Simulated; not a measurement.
Neutral roentgenium, configuration [Rn] 5f14 6d8 7s1 6f2 (a chosen configuration; the ground configuration is not known). Calculated with a radial shooting solver on a logarithmic mesh with Libxc functionals: Dirac Kohn-Sham, XLYP, spin-unpolarised, spherical densities, finite nucleus; open shells fill j = l - 1/2 first; Fermi nuclear charge, rms radius 6.05 fm (estimated from 0.836 A^(1/3) + 0.57 fm).

Unscreened Slater integrals over Kohn-Sham orbitals (eV). Large and small components are both included. Empty in this configuration: 6f7/2.

integral,value
"F0(6f5/2,6f5/2)",2.3618
"F2(6f5/2,6f5/2)",1.1966
"F4(6f5/2,6f5/2)",0.77092
"F0(6f5/2,6d5/2)",3.1486
"F2(6f5/2,6d5/2)",0.29071
"F4(6f5/2,6d5/2)",0.088427
"G1(6f5/2,6d5/2)",0.10113
"G3(6f5/2,6d5/2)",0.059220
"G5(6f5/2,6d5/2)",0.040984
"F0(6f5/2,7s1/2)",3.1376
"G3(6f5/2,7s1/2)",0.12212
"F0(6f5/2,6d3/2)",3.1505
"F2(6f5/2,6d3/2)",0.25939
"G1(6f5/2,6d3/2)",0.080008
"G3(6f5/2,6d3/2)",0.047209
"F0(6f5/2,6f7/2)",2.3576
"F2(6f5/2,6f7/2)",1.1957
"F4(6f5/2,6f7/2)",0.77058
"G2(6f5/2,6f7/2)",1.1956
"G4(6f5/2,6f7/2)",0.77057
"G6(6f5/2,6f7/2)",0.56119
"F0(6d5/2,6d5/2)",13.991
"F2(6d5/2,6d5/2)",7.4412
"F4(6d5/2,6d5/2)",4.9801
"F0(6d5/2,7s1/2)",11.761
"G2(6d5/2,7s1/2)",4.3819
"F0(6d5/2,6d3/2)",14.447
"F2(6d5/2,6d3/2)",7.6642
"G2(6d5/2,6d3/2)",7.6229
"G4(6d5/2,6d3/2)",5.1108
"F0(6d5/2,6f7/2)",3.1318
"F2(6d5/2,6f7/2)",0.28410
"F4(6d5/2,6f7/2)",0.084928
"G1(6d5/2,6f7/2)",0.094565
"G3(6d5/2,6f7/2)",0.055547
"G5(6d5/2,6f7/2)",0.038494
"F0(7s1/2,7s1/2)",10.576
"F0(7s1/2,6d3/2)",11.987
"G2(7s1/2,6d3/2)",3.9057
"F0(7s1/2,6f7/2)",3.1214
"G3(7s1/2,6f7/2)",0.11687
"F0(6d3/2,6d3/2)",14.959
"F2(6d3/2,6d3/2)",7.9737
"F0(6d3/2,6f7/2)",3.1336
"F2(6d3/2,6f7/2)",0.25321
"G3(6d3/2,6f7/2)",0.043953
"G5(6d3/2,6f7/2)",0.030584
"F0(6f7/2,6f7/2)",2.3533
"F2(6f7/2,6f7/2)",1.1948
"F4(6f7/2,6f7/2)",0.77026
"F6(6f7/2,6f7/2)",0.56103

Timing: the run behind this needed 0.42 s (wall time) on one thread of Arm Neoverse N1. The host was shared, so the time is rough.
